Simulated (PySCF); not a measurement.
Method: PySCF with TPSSh-D3(BJ)/def2-TZVP // TPSS-D3(BJ)/def2-SVP. All species are isolated molecules in the gas phase. One relaxed conformer stands for a flexible species; it need not be the lowest. 

Reference species: [Cu(CO)(OH)] (neutral, multiplicity 1).

The coordination number is 2 and the mean distance from the central atom to its bonded neighbours is 1.768 Å.

Changed species: [Cu(C2H4)(OH)] (L = C2H4, X = OH; the reference has L = CO, X = OH).

Q: Predict the effect on the coordination number and mean distance from the central atom to its bonded neighbours.

A: the coordination number rises by 1, to 3; the mean distance from the central atom to its bonded neighbours increases by 0.162 Å, to 1.930 Å.
